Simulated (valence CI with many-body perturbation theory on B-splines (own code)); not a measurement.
## Ra VII: electric-dipole lines

Level of theory: relativistic CI+MBPT: four valence electrons over a frozen Dirac-Fock core [Xe] 4f14 5d10, a basis of 11 s, 11 p, 10 d, 8 f, 5 g, 2 h functions for each j, with the one-electron correlation potential Σ1, the two-electron term Σ2, the three-electron term Σ3, Breit, model QED; selected CI, second order for the rest, scaled by the run's own slope (own B-spline code, finite nucleus).

With an open or low-lying f shell, different configurations can be misplaced against each other by up to about 5,000 cm⁻¹. No measured spectrum was set against this ion. As an estimate, levels hold to about 250 cm⁻¹ or 0.2 % of their energy and the worst to 1 %, as in measured heavy ions of charge 2 to 7; those with d or f electrons hold less well. The list stops below the first excitations out of the core.

Lines 1 to 50 of 474 in falling wavelength, among levels below 368340 cm⁻¹, chosen from the strongest by gf and those to the six lowest levels. Wavelengths and rates use the calculated energies, so an error of 500 cm⁻¹ moves a line at 2203 nm by 11 % and its rate by three times that or more. Electric multipoles are in the length gauge, E1 and E2 with the static RPA response of the core. Weak lines are less certain than strong ones. Lines between different terms over intervals too small for the method are left out, as are lines whose strength nearly cancels. The highest levels of a list are the least certain.

Levels are named by their leading jj configuration (3d3/2^4 stands for four electrons in 3d with j = 3/2), which in mixed levels can hold well under half, so a name can repeat and another be missing. Letters in brackets count levels of one name in rising energy.

| λ vac (nm) | Upper | Lower | A (s⁻¹) | S (a.u.) with core polarisation | S without |
| --- | --- | --- | --- | --- | --- |
| 2203 | (6s^2 6p1/2 7p1/2) J=1 | (6s 6p3/2^3) J=2 | 5.48e+01 | 8.68e-04 | 8.69e-04 |
| 2135 | (6s 6p1/2^2 6d5/2) J=3 | (5f5/2 6s 6p1/2 6p3/2) J=2 | 4.81e+01 | 1.62e-03 | 2.15e-03 |
| 2056 | (5f5/2 6s^2 6p3/2) J=2 | (6s 6p1/2 6p3/2^2) J=1 [a] | 9.33e+03 | 2.00e-01 | 2.50e-01 |
| 2048 | (5f5/2 6s 6p1/2 6p3/2) J=3 | (6s 6p1/2^2 6d3/2) J=2 | 5.68e+01 | 1.69e-03 | 2.34e-03 |
| 1858 | (5f5/2 6s^2 6p3/2) J=3 | (6s^2 6p1/2 6d5/2) J=3 | 4.70e+03 | 1.04e-01 | 1.31e-01 |
| 1766 | (5f5/2 6s^2 6p3/2) J=3 | (6s^2 6p1/2 6d5/2) J=2 | 1.36e+04 | 2.59e-01 | 3.23e-01 |
| 1667 | (6s 6p1/2^2 6d3/2) J=1 | (6s^2 6p3/2 7s) J=1 | 5.69e+01 | 3.90e-04 | 3.96e-04 |
| 1614 | (6s 6p1/2^2 6d5/2) J=3 | (5f5/2 6s 6p1/2 6p3/2) J=4 | 3.86e+03 | 5.60e-02 | 6.95e-02 |
| 1595 | (6s^2 6p1/2 7s) J=1 | (5f7/2 6s^2 6p3/2) J=2 | 3.24e+03 | 1.95e-02 | 2.11e-02 |
| 1431 | (6s 6p1/2^2 6d5/2) J=3 | (5f5/2 6s 6p1/2 6p3/2) J=3 | 2.15e+03 | 2.18e-02 | 2.64e-02 |
| 1423 | (6s^2 6p1/2 7p3/2) J=1 | (6s^2 6p3/2 7s) J=2 | 6.80e+02 | 2.90e-03 | 2.28e-03 |
| 1421 | (6s 6p1/2 6p3/2^2) J=2 [b] | (5f5/2 6s^2 6p3/2) J=3 | 6.79e+04 | 4.81e-01 | 5.95e-01 |
| 1272 | (6s^2 6p1/2 7p3/2) J=2 | (6s^2 6p3/2 7s) J=2 | 1.03e+03 | 5.21e-03 | 6.12e-03 |
| 1253 | (6s 6p1/2^2 6d3/2) J=2 | (6s^2 6p3/2 7s) J=1 | 3.91e+00 | 1.90e-05 | 2.50e-05 |
| 1225 | (5f5/2 6s^2 6p3/2) J=1 | (6s 6p1/2 6p3/2^2) J=1 [a] | 3.43e+04 | 9.35e-02 | 1.18e-01 |
| 1157 | (5f7/2 6s^2 6p3/2) J=4 | (6s^2 6p1/2 6d5/2) J=3 | 5.98e+04 | 4.11e-01 | 5.07e-01 |
| 1135 | (6s^2 6p1/2 7p1/2) J=1 | (5f5/2 6s 6p1/2^2) J=2 | 9.88e+03 | 2.14e-02 | 2.06e-02 |
| 1113 | (5f5/2 6s^2 6p1/2) J=2 | (6s 6p1/2^2 6p3/2) J=1 | 1.21e+05 | 4.13e-01 | 5.21e-01 |
| 1095 | (5f5/2 6s 6p1/2 6p3/2) J=1 | (6s 6p1/2^2 6d3/2) J=2 | 5.25e+02 | 1.02e-03 | 1.43e-03 |
| 1091 | (5f5/2 6s 6p1/2 6p3/2) J=2 | (6s 6p1/2^2 6d3/2) J=1 | 1.38e+03 | 4.41e-03 | 5.68e-03 |
| 1040 | (6s^2 6p1/2 7p1/2) J=1 | (6s^2 6p3/2 6d5/2) J=1 | 1.31e+03 | 2.18e-03 | 2.64e-03 |
| 1034 | (5f7/2 6s^2 6p3/2) J=2 | (6s 6p1/2 6p3/2^2) J=1 [b] | 4.17e+04 | 1.14e-01 | 1.44e-01 |
| 976.8 | (5f5/2 6s 6p1/2 6p3/2) J=3 | (6s^2 6p1/2 7p3/2) J=2 | 3.64e+03 | 1.17e-02 | 1.29e-02 |
| 961.6 | (6s 6p3/2^3) J=1 | (6s^2 6p1/2 7p1/2) J=1 | 3.03e+03 | 3.99e-03 | 4.15e-03 |
| 899.7 | (5f5/2 6s 6p1/2 6p3/2) J=1 | (6s 6p1/2^2 6d3/2) J=1 | 8.41e+02 | 9.07e-04 | 1.22e-03 |
| 889.9 | (6s 6p1/2^2 6d3/2) J=1 | (6s^2 6p3/2 7s) J=2 | 1.88e+02 | 1.96e-04 | 2.27e-04 |
| 817.3 | (6s^2 6p1/2 7p3/2) J=1 | (6s 6p3/2^3) J=1 | 3.99e+03 | 3.23e-03 | 3.21e-03 |
| 797.3 | (5f5/2 6s 6p1/2 6p3/2) J=2 | (6s^2 6p1/2 7p3/2) J=2 | 2.11e+02 | 2.63e-04 | 2.97e-04 |
| 794.7 | (5f5/2 6s^2 6p3/2) J=2 | (6s^2 6p1/2 6d5/2) J=3 | 2.63e+03 | 3.26e-03 | 4.60e-03 |
| 782.3 | (5f7/2 6s^2 6p3/2) J=3 | (6s^2 6p1/2 6d5/2) J=3 | 1.69e+04 | 2.80e-02 | 3.39e-02 |
| 777.5 | (5f5/2 6s^2 6p3/2) J=2 | (6s^2 6p1/2 6d5/2) J=2 | 5.75e+04 | 6.67e-02 | 8.38e-02 |
| 765.6 | (5f7/2 6s^2 6p3/2) J=3 | (6s^2 6p1/2 6d5/2) J=2 | 1.52e+04 | 2.36e-02 | 2.95e-02 |
| 765.1 | (6s^2 6p1/2 7p3/2) J=2 | (6s 6p3/2^3) J=1 | 5.27e+03 | 5.83e-03 | 6.09e-03 |
| 756.4 | (6s 6p1/2^2 6d3/2) J=2 | (6s^2 6p3/2 7s) J=2 | 2.34e+03 | 2.50e-03 | 2.74e-03 |
| 747.5 | (5f5/2 6s 6p1/2 6p3/2) J=2 | (6s^2 6p1/2 7p3/2) J=1 | 7.58e+03 | 7.82e-03 | 8.51e-03 |
| 743.9 | (5f7/2 6s^2 6p3/2) J=2 | (6s 6p1/2 6p3/2^2) J=2 [b] | 1.74e+04 | 1.76e-02 | 2.10e-02 |
| 727.1 | (6s^2 6p3/2 7s) J=1 | (6s^2 6p1/2 7p1/2) J=0 | 9.21e+02 | 5.24e-04 | 1.02e-03 |
| 702.9 | (6s^2 6p1/2 7p3/2) J=2 | (5f7/2 6s 6p1/2^2) J=3 | 6.56e+04 | 5.62e-02 | 6.70e-02 |
| 690.2 | (5f5/2 6s 6p1/2 6p3/2) J=1 | (6s^2 6p1/2 7p3/2) J=2 | 3.15e+02 | 1.53e-04 | 1.78e-04 |
| 677.0 | (6s^2 6p1/2 7s) J=0 | (5f5/2 6s^2 6p3/2) J=1 | 7.15e+04 | 1.09e-02 | 1.34e-02 |
| 652.6 | (5f5/2 6s 6p1/2 6p3/2) J=1 | (6s^2 6p1/2 7p3/2) J=1 | 6.67e+02 | 2.75e-04 | 3.04e-04 |
| 640.8 | (6s^2 6p3/2 7s) J=2 | (6s^2 6p1/2 7p1/2) J=1 | 2.91e+02 | 1.89e-04 | 1.50e-04 |
| 638.3 | (5f5/2 6s^2 6p3/2) J=1 | (6s 6p1/2 6p3/2^2) J=0 | 2.49e+05 | 9.57e-02 | 1.21e-01 |
| 618.8 | (5f5/2 6s^2 6p3/2) J=1 | (6s^2 6p1/2 6d5/2) J=2 | 1.38e+04 | 4.84e-03 | 6.31e-03 |
| 615.4 | (6s^2 6p1/2 7s) J=1 | (5f5/2 6s^2 6p3/2) J=1 | 4.62e+04 | 1.59e-02 | 1.93e-02 |
| 608.2 | (6s 6p1/2^2 6d3/2) J=1 | (6s 6p3/2^3) J=1 | 1.32e+03 | 4.38e-04 | 5.63e-04 |
| 598.6 | (6s^2 6p1/2 7p1/2) J=0 | (6s^2 6p3/2 6d5/2) J=1 | 3.50e+05 | 3.70e-02 | 3.75e-02 |
| 571.1 | (6s 6p1/2 6p3/2^2) J=2 [a] | (5f5/2 6s^2 6p1/2) J=2 | 6.97e+04 | 3.20e-02 | 4.01e-02 |
| 562.8 | (6s^2 6p3/2 6d5/2) J=2 | (5f7/2 6s^2 6p3/2) J=2 | 6.56e+05 | 2.88e-01 | 3.49e-01 |
| 558.9 | (5f5/2 6s^2 6p3/2) J=2 | (6s^2 6p1/2 6d3/2) J=1 | 3.65e+02 | 1.57e-04 | 2.45e-04 |

The run behind this took 4.3 min of wall time on one thread of Intel Xeon at 2.3 GHz. The host was shared with other jobs.
